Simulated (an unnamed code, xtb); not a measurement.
One start relaxed at several levels (xtb for GFN2-xTB, else the unnamed code in def2-TZVP; the unnamed code runs restricted): AlGaBr2, start arrangement: both ligands on one centre, atom Al1.

```xyz
4

Al    -0.0015    -0.0033    -0.0034
Ga     0.7494     1.5885     1.6720
Br    -0.4841     0.7428    -2.2437
Br    -0.2638    -2.3280     0.5751
```
Charge 0, spin multiplicity 1.

The start has about C2v symmetry, which a relaxation tends to keep; saddle points are then followed down their imaginary modes, and whether a run stops on one can hang on numerical noise. Bonds are judged by distance (1.2 times the sum of covalent radii, 1.32 for bridging hydrogen, 1.5 where pieces are held stiffly; atoms across a flat four-ring of two O, N, S or halogen bridges, and doubly bridged s-block atoms, are not joined).

| level | first stationary point | lowering from it (kcal/mol) | final structure | point group | Al–Br bonds (Å) | Al–Ga bonds (Å) | lowest mode (cm⁻¹) | rough cost (core-s, shared machine) |
|---|---|---|---|---|---|---|---|---|
| GFN2-xTB | first-order saddle, 44i cm⁻¹ | 16.0 | planar, 4 bonds (1 Al with 3 neighbours, 1 Br with 1 neighbour, 1 Br with 2 neighbours, 1 Ga with 2 neighbours) | Cs | 2.289 to 2.723 | 2.763 | 53 | - |
| B3LYP (VWN5)-D3(BJ) | very flat minimum (lowest mode 16 cm⁻¹; its symmetry is not resolved) | 0.0 | network as at the start; planar, 3 bonds (1 Al with 3 neighbours, 2 Br with 1 neighbour, 1 Ga with 1 neighbour) [Ga][Al]([Br])[Br] | C2v | 2.308 | 2.781 | 16 | 100 |

B3LYP (VWN5)-D3(BJ): Another start of this set ends 7.79 kcal/mol lower at this level ([Al]1<-[Br][Ga]<-[Br]1; C2v).
